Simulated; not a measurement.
Reaction 2 R1 → P1, each structure at its B3LYP-D3(BJ)/def2-TZVP stationary point, reached from a drawn start (curvature not checked).
P1, H4S2 (SMILES S.S) (charge 0, multiplicity 1):
```csv
atom,x (Å),y (Å),z (Å)
S,-0.0136,0.9766,1.5780
H,0.8603,0.0422,1.9860
H,-1.0715,0.2474,1.9686
H,-0.0442,-0.2480,-0.8436
S,-0.0221,-1.0247,-1.9445
H,0.2909,0.0067,-2.7445
```
R1: H2S (SMILES S), charge 0, multiplicity 1.

P less R. No zero-point or thermal terms. One arrangement of each flexible species, with no search for the lowest. No counterpoise correction.

Correlated levels freeze the cores.

Run with Gaussian orbitals. No computed number here is a measurement.

Total energies in hartree:

```json
[
 {"structure": "P1", "PBE/def2-TZVPPD": "-798.461329", "r2SCAN/def2-TZVPPD": "-798.752679", "CCSD(T)/aug-cc-pV(T+d)Z": "-797.890111"},
 {"structure": "R1", "PBE/def2-TZVPPD": "-399.229260", "r2SCAN/def2-TZVPPD": "-399.375097", "CCSD(T)/aug-cc-pV(T+d)Z": "-398.943607"}
]
```

Work out the reaction energy at each level in meV (1 hartree = 27211.38625 meV), and say how far PBE/def2-TZVPPD lies from CCSD(T)/aug-cc-pV(T+d)Z.


- PBE/def2-TZVPPD: (-798.461329) − 2 × (-399.229260) = -0.002809 hartree = -76.4 meV
- r2SCAN/def2-TZVPPD: (-798.752679) − 2 × (-399.375097) = -0.002485 hartree = -67.6 meV
- CCSD(T)/aug-cc-pV(T+d)Z: (-797.890111) − 2 × (-398.943607) = -0.002897 hartree = -78.8 meV
PBE/def2-TZVPPD less CCSD(T)/aug-cc-pV(T+d)Z: 2.4 meV. CCSD(T)/aug-cc-pV(T+d)Z is the level counted from, the highest shown, and no exact or measured value.
